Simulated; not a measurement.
`[NH2][GeH2][CH]=S` + `N[SiH](O)Cl` → `[NH2][GeH2][O][SiH](N)Cl` + `C=S`  (ligand exchange at a Ge–C bond)

Program: an electronic-structure code. Geometries: PBE0-D4/def2-TZVP. ΔE: electronic, gas phase. CCSD(T)/CBS adds triple-zeta CCSD(T) − MP2 to the extrapolated MP2 energy (def2 sets, frozen cores). This one scheme is used for every species. Functionals use def2-TZVPP. B3LYP here is the variant with VWN-RPA as its local correlation; programs differ in this. For Ge outer-core shells are correlated without core-valence functions, which leaves a few kJ/mol of doubt a bond. Scalar relativity is left out up to krypton. Each species was taken in one conformer, which may not be the lowest.

```json
{"level": "PBE-D4", "ΔE (kcal/mol)": "-14.9", "difference from CCSD(T)/CBS": "1.8"}
{"level": "r2SCAN-D4", "ΔE (kcal/mol)": "-16.9", "difference from CCSD(T)/CBS": "-0.2"}
{"level": "PBE0-D4", "ΔE (kcal/mol)": "-16.0", "difference from CCSD(T)/CBS": "0.7"}
{"level": "B3LYP-D4", "ΔE (kcal/mol)": "-17.9", "difference from CCSD(T)/CBS": "-1.2"}
{"level": "ωB97X-V", "ΔE (kcal/mol)": "-18.1", "difference from CCSD(T)/CBS": "-1.4"}
{"level": "ωB97M-V", "ΔE (kcal/mol)": "-17.7", "difference from CCSD(T)/CBS": "-1.0"}
{"level": "B2PLYP", "ΔE (kcal/mol)": "-16.9", "difference from CCSD(T)/CBS": "-0.2"}
{"level": "PBE", "ΔE (kcal/mol)": "-13.6", "difference from CCSD(T)/CBS": "3.1"}
{"level": "r2SCAN", "ΔE (kcal/mol)": "-16.4", "difference from CCSD(T)/CBS": "0.3"}
{"level": "PBE0", "ΔE (kcal/mol)": "-14.8", "difference from CCSD(T)/CBS": "1.9"}
{"level": "B3LYP", "ΔE (kcal/mol)": "-15.9", "difference from CCSD(T)/CBS": "0.8"}
{"level": "HF/def2-TZVPP", "ΔE (kcal/mol)": "-20.0", "difference from CCSD(T)/CBS": "-3.3"}
{"level": "MP2/def2-TZVPP", "ΔE (kcal/mol)": "-17.3", "difference from CCSD(T)/CBS": "-0.6"}
{"level": "SCS-MP2/def2-TZVPP", "ΔE (kcal/mol)": "-18.1", "difference from CCSD(T)/CBS": "-1.4"}
{"level": "CCSD/def2-TZVPP", "ΔE (kcal/mol)": "-18.0", "difference from CCSD(T)/CBS": "-1.3"}
{"level": "CCSD(T)/def2-TZVPP", "ΔE (kcal/mol)": "-17.8", "difference from CCSD(T)/CBS": "-1.1"}
{"level": "HF/def2-QZVPP", "ΔE (kcal/mol)": "-20.1", "difference from CCSD(T)/CBS": "-3.4"}
{"level": "MP2/def2-QZVPP", "ΔE (kcal/mol)": "-16.7", "difference from CCSD(T)/CBS": "0.0"}
{"level": "SCS-MP2/def2-QZVPP", "ΔE (kcal/mol)": "-17.6", "difference from CCSD(T)/CBS": "-0.9"}
{"level": "HF/CBS(def2)", "ΔE (kcal/mol)": "-20.1", "difference from CCSD(T)/CBS": "-3.4"}
{"level": "MP2/CBS(def2)", "ΔE (kcal/mol)": "-16.2", "difference from CCSD(T)/CBS": "0.5"}
{"level": "CCSD/CBS(def2)", "ΔE (kcal/mol)": "-16.9", "difference from CCSD(T)/CBS": "-0.2"}
{"level": "CCSD(T)/CBS", "ΔE (kcal/mol)": "-16.7", "difference from CCSD(T)/CBS": "0"}
```

Largest T1 diagnostic among the species: 0.016.

The D4 term adds −2.0 kcal/mol with B3LYP and −1.2 kcal/mol with PBE0; it sums over pairs of atoms, weighted by their polarisabilities, and B3LYP, whose exchange is more repulsive, gets the larger term. In def2-TZVPP, CCSD(T) changes the Hartree–Fock value by +2.1 kcal/mol (the triples alone add +0.2 kcal/mol) and MP2 changes it by +2.6 kcal/mol. From PBE to PBE0 (25 % exact exchange), in def2-TZVPP and without D4, ΔE moves by −1.2 kcal/mol.

CCSD(T)/CBS has its own doubt, a few kJ/mol and more with outer-core shells, so smaller differences from it don't rank the levels.

Wall-clock times of runs on species here (4 to 13 atoms): PBE-D4/def2-TZVPP single point (4 runs), 0.7 to 6.5 s each on 2 to 4 threads, plus one NVIDIA H100 GPU for one of the runs; B3LYP-D4/def2-TZVPP single point (4 runs), 0.85 to 6.5 s each on 2 to 4 threads, plus one NVIDIA H100 GPU for one of the runs; wB97X-V/def2-TZVPP single point (4 runs), 1.9 to 11 s each on 2 to 4 threads, plus one NVIDIA H100 GPU for one of the runs; MP2/def2-QZVPP single point (3 runs), 7.5 to 24 s each on 2 to 4 threads, plus one NVIDIA H100 GPU for one of the runs; PBE0-D4/def2-TZVP relaxation (4 runs), 3.9 to 58 s each on 2 to 4 threads, plus one NVIDIA H100 GPU for one of the runs; PBE0-D4/def2-TZVP vibrational analysis (2 runs), 12 s to 2.2 min each on 2 threads. They ran on various AMD EPYC and Arm Neoverse processors (where recorded). Some hosts and some GPUs were shared with other jobs. The program was a development build.
